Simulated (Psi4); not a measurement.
Here is a job for Psi4.
```
memory 2 GB

molecule mol {
0 1
  C    -0.013287   -0.006567    0.658005
  C     0.013287    0.006567   -0.658005
  H    -0.036116    2.718207    2.398657
  H    -0.028738   -0.926221    1.219823
  H     0.028738    0.926221   -1.219823
  H     0.020896   -0.901691   -1.238223
}

set basis 6-31g
set reference rhf
set stability_analysis check
set scf_type pk

energy('scf')
print_variables()
```

### Question
What does this run give for the total energy, dipole moment, number of basis functions, nuclear repulsion energy?

### Answer

| Property | Result |
|---|---|
| total energy | -77.695367 Ha |
| dipole moment | 3.56 D |
| number of basis functions | 26 |
| nuclear repulsion energy | 30.6605 Eh |

This is ethylene with one C–H bond stretched to three times its length. The stability check finds the RHF solution unstable towards UHF (lowest triplet eigenvalue -0.330), so the energy and dipole moment belong to a restricted state that is not the lowest Hartree–Fock solution.
